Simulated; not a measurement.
Initial-state core-level shifts of the einsteinium ion Es3+ when its valence configuration changes from [Rn] 5f10. Method: scalar-relativistic Kohn-Sham, BLYP, spin-polarised, spherical densities, point nucleus; open shells are filled with parallel spins first (spin-orbit coupling, left out, can overturn this in heavy ions); computed with a radial shooting solver on a logarithmic mesh with Libxc functionals. Shifts are changes of the shell-averaged eigenvalues in eV (positive: less bound).

| valence | 2s | 3d | 5s | 6p |
|---|---|---|---|---|
| 5f9 7s1 | -7.974 | -8.314 | -8.077 | -4.680 |
| 5f9 6d1 | -5.916 | -6.291 | -6.084 | -2.849 |
| 5f8 7p2 | -19.610 | -20.331 | -19.720 | -12.255 |
| 5f8 6d1 7s1 | -14.289 | -15.058 | -14.505 | -7.507 |
| 5f8 6d1 7p1 | -15.849 | -16.615 | -16.061 | -8.968 |
| 5f6 7p4 | -41.638 | -43.285 | -41.441 | -24.662 |
| 5f8 7s2 | -16.643 | -17.366 | -16.765 | -9.561 |
| 5f7 6d2 7s1 | -20.827 | -22.078 | -21.101 | -10.235 |
| 5f9 7p1 | -9.540 | -9.874 | -9.638 | -6.153 |

Timing: 10 timed runs behind this took 0.48 to 0.52 s of wall time each (median 0.51 s), on one thread (processor not recorded).
